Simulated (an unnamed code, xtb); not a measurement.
C5H8NOP: 3 structures ranked

3 gas-phase structures of C5H8NOP, from a drawn sample of its isomers (lower ones may exist). Each was relaxed with GFN2-xTB; where two conformers were screened, the lower at r2SCAN-D4/def2-SVP is listed:

A. `C=C(C)[P@H](=O)CC#N`, a singlet
B. `CN(C)C1=COC=P1`, a singlet
C. `COC1=PC=C(C)N1`, a singlet

Q: Make a reasoned guess at their ranking by r2SCAN-D4/def2-SVP single-point energy.

A: Calculated order at r2SCAN-D4/def2-SVP: C (0.0), A (17.4), B (20.9) kcal/mol. CCSD(T)/def2-SVP + ΔMP2/def2-TZVPP after further relaxation puts A lowest instead.

Energies above the lowest of each column, in kcal/mol; the last columns are at PBE-D3(BJ)/def2-SVP geometries and were run for some of them only (a dash: not run or not comparable):

| structure | GFN2-xTB | HF/STO-3G | r2SCAN-D4/def2-SVP | PBE-D3(BJ)/def2-SVP | CCSD(T)/def2-SVP + ΔMP2/def2-TZVPP |
| --- | --- | --- | --- | --- | --- |
| C | 0.0 | 0.0 | 0.0 | 0.0 | 9.3 |
| A | 8.5 | 103.5 | 17.4 | 17.1 | 0.0 |
| B | 9.9 | 15.2 | 20.9 | – | – |

CCSD(T)/def2-SVP + ΔMP2/def2-TZVPP puts A lowest of those it was run on; GFN2-xTB picks C, HF/STO-3G picks C, r2SCAN-D4/def2-SVP picks C, PBE-D3(BJ)/def2-SVP picks C. CCSD(T)/def2-SVP + ΔMP2/def2-TZVPP orders those it was run on as A (0.0), C (9.3) kcal/mol. Some further structures that were screened fall inside this span and aren't listed. Flexible structures stand in one conformer each, not always the lowest. Frequencies (GFN2-xTB) were run for A, C alone. The ΔMP2 step shifts differences by up to 15.6 kcal/mol, which makes them less sure. ΔMP2 is the change of the MP2 energy from the smaller to the larger basis.

Programs: unnamed code, xtb 6.7.1.

Wall time of the runs with 16 atoms in the input: unnamed code (12 runs), 0.24 to 54 s each. They ran on 4 threads of Arm Neoverse V1. Each time covers all that its run computed. The hosts were shared, and the unnamed code was a development build.
